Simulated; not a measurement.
Cl₂Hg, singlet, at a GFN2-xTB geometry (such geometries of metal compounds can be far from the true shape) (core potentials on Hg).

Input for the program:
Input:
```yaml
crystal:
  periodic: [false, false, false]
  atoms:
    - {symbol: Hg, position_ang: [0.00000000, 0.00000000, 0.00000000]}
    - {symbol: Cl, position_ang: [0.00000000, 0.00000000, 2.30126892]}
    - {symbol: Cl, position_ang: [-0.00000000, -0.00000000, -2.30126892]}
basis:
  gaussian:
    orbitals: def2-SVP
hamiltonian:
  xc: b3lyp5
```

Problem. Estimate the number of basis functions that the program with B3LYP5/def2-SVP returns for this input.

Solution. 68

Problem. Give the total energy at the level B3LYP5/def2-SVP.

Solution. -1073.526933 Ha
